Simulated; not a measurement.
Reactions of `COC(O)=CC(=O)C(C)C`.

Isolated molecules relaxed with PBE0-D4/def2-TZVP; ΔE leaves out vibrations. CBS: MP2 limit from def2 TZ/QZ plus the TZ coupled-cluster correction, frozen cores. This one scheme is used for every species, atoms too. For atomizations the MP2-based limit and the directly extrapolated one differ by several kJ/mol either way, and by 10 to 25 for some Ge, Se and Sn compounds, so smaller differences from it don't rank the levels. Double bonds are as drawn, so ΔE can hold a change between cis and trans. Functionals use def2-TZVPP. B3LYP here is the variant with VWN-RPA as its local correlation; programs differ in this. No spin–orbit coupling; open shells (•) take unrestricted orbitals. Spin–orbit coupling would lower the free atoms: a little for C, O. Elements past krypton have def2 core potentials. Bonds to Ge, Te are less sure, by a few kJ/mol each and by 10 to 20 or more in all where they break to atoms, as the def2 sets lack core-valence functions. Scalar relativity is left out up to krypton. Each species was taken in one conformer, which may not be the lowest.

```tsv
reaction	CCSD(T)/CBS(def2) (kJ/mol)
`CO/C(O)=C\C(=O)C(C)C` + H₂ → `CO/C(O)=C/C=O` + `CCC`	?
`CO/C(O)=C\C(=O)C(C)C` + H₂ → `CC(C)C=O` + `C=C(O)OC`	-23
`CO/C(O)=C\C(=O)C(C)C` → 7 C• + 12 H• + 3 O•	9253
`CO/C(O)=C\C(=O)C(C)C` + `CC(C)CO` → `CC(C)COC(=O)C(C)C` + `C=C(O)OC`	?
`CO/C(O)=C\C(=O)C(C)C` + `FC(F)F` → `CO/C(O)=C\C(=O)C(F)(F)F` + `CCC`	40
`CO/C(O)=C\C(=O)C(C)C` + `OB(O)[TeH]` → `CC(C)[Te]B(O)O` + `CO/C(O)=C/C=O`	-10
`CO/C(O)=C\C(=O)C(C)C` + `c1ccccc1` → `CC(C)C(=O)/C=C(\O)c1ccccc1` + CH₃OH	?
`CO/C(O)=C\C(=O)C(C)C` + `C=O` → `CO/C(O)=C/C=O` + `CC(C)C=O`	-28
`CO/C(O)=C\C(=O)C(C)C` + `[OH][GeH2][F]` → `CC(C)[O][GeH2][F]` + `CO/C(O)=C/C=O`	37
```

Problem. Fill in the missing values. (An estimate is asked.)

Solution. The calculation gave: `CO/C(O)=C\C(=O)C(C)C` + H₂ → `CO/C(O)=C/C=O` + `CCC`: -46.3 kJ/mol; `CO/C(O)=C\C(=O)C(C)C` + `CC(C)CO` → `CC(C)COC(=O)C(C)C` + `C=C(O)OC`: -47.0 kJ/mol; `CO/C(O)=C\C(=O)C(C)C` + `c1ccccc1` → `CC(C)C(=O)/C=C(\O)c1ccccc1` + CH₃OH: -67.0 kJ/mol.

Largest T1 diagnostic: 0.015, for `C=O`.

Wall times of runs on species here (2 to 28 atoms): PBE0-D4/def2-TZVPP single point (18 runs), 0.05 to 14 s each on 2 to 11 threads, plus one NVIDIA H100 GPU for 5 of the runs; PBE0-D4/def2-TZVP vibrational analysis (12 runs), 0.15 s to 5 min each on 2 to 4 threads, plus one NVIDIA H100 GPU for 3 of the runs. They ran on various AMD EPYC, Arm Neoverse and Intel Xeon processors (where recorded). Some hosts and some GPUs were shared, so the times are rough. The program was a development build.
